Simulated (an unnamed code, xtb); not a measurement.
Relative energy of two structures of C2H3FSi2

We compare X, a singlet given by its coordinates, with Y, a singlet given by its coordinates. Both are isolated molecules in the gas phase, relaxed with B3LYP-D3(BJ)/def2-SVP.

X (Å):

```xyz
8

C     1.1284    1.1876   -3.0391
C     0.0030    2.1385   -3.0422
F    -0.9189    0.2069   -4.3749
Si   -1.6366    1.8308   -3.7748
Si    0.6139    1.3039   -4.9231
H     2.1072    1.5718   -2.7285
H     0.9346    0.1698   -2.6777
H     0.2361    3.1918   -2.8231
```

Close contacts (Å): C1–C2 1.47, C1–Si5 1.96, C2–Si4 1.82, C2–Si5 2.15, F3–Si4 1.87, F3–Si5 1.96, Si4–Si5 2.58, C1–H6 1.10, C1–H7 1.10, C2–H8 1.10.

Y (Å):

```xyz
8

C    -1.3184   -0.8973    0.6064
C    -0.8546   -0.3451   -0.5657
F     1.9890    0.5010   -1.0112
Si    0.2736   -1.4521    1.4275
Si    0.7323    0.4262    0.0362
H    -1.3658   -0.4209   -1.5371
H    -2.3489   -1.2480    0.7503
H     0.5107    1.8229    0.4930
```

Close contacts (Å): C1–C2 1.38, C1–Si4 1.88, C2–Si5 1.86, F3–Si5 1.64, Si4–Si5 2.38, C1–H7 1.10, C2–H6 1.10, Si5–H8 1.49.

Task: Estimate E(Y) − E(X) at the level CCSD(T)/def2-SVP + ΔMP2/def2-TZVPP.

Result: Calculated at CCSD(T)/def2-SVP + ΔMP2/def2-TZVPP: E(Y) − E(X) = −0.407 eV, so structure Y lies lower.

Level by level:

| level | geometry | E(Y) − E(X) (eV) | departure from the last row (eV) | job, with rough time for the two |
| --- | --- | --- | --- | --- |
| B3LYP-D3(BJ)/def2-SVP | B3LYP-D3(BJ)/def2-SVP | −0.197 | +0.210 | optimisation, 78 s |
| HF/def2-SVP | B3LYP-D3(BJ)/def2-SVP | −0.645 | −0.238 | part of the CCSD(T) run |
| MP2/def2-SVP | B3LYP-D3(BJ)/def2-SVP | −0.211 | +0.196 | part of the CCSD(T) run |
| CCSD(T)/def2-SVP | B3LYP-D3(BJ)/def2-SVP | −0.235 | +0.172 | single point |
| CCSD(T)/def2-SVP + ΔMP2/def2-TZVPP | B3LYP-D3(BJ)/def2-SVP | −0.407 |  | single point, 38 s |

None of the levels shown reverses the order. The largest departure from CCSD(T)/def2-SVP + ΔMP2/def2-TZVPP is that of HF/def2-SVP, 0.238 eV. Levels run at GFN2-xTB geometries aren't shown. The last row adds to CCSD(T) the change of the MP2 difference between the two basis sets, here −0.172 eV, a large step that makes the value less sure.

With harmonic frequencies from B3LYP-D3(BJ)/def2-SVP (ideal gas, rigid rotor, one conformer each, 298.15 K, 1 atm): on the last row, ΔE + ΔZPE = −0.463, ΔH = −0.464, ΔG = −0.474 eV.

The correlated steps freeze 13 core orbitals. Run with the unnamed code; the last row on 1 thread of Arm Neoverse V2 on a shared host.

Timing: on one thread of Arm Neoverse V2. The machines were shared with other jobs. The unnamed code was a development build.
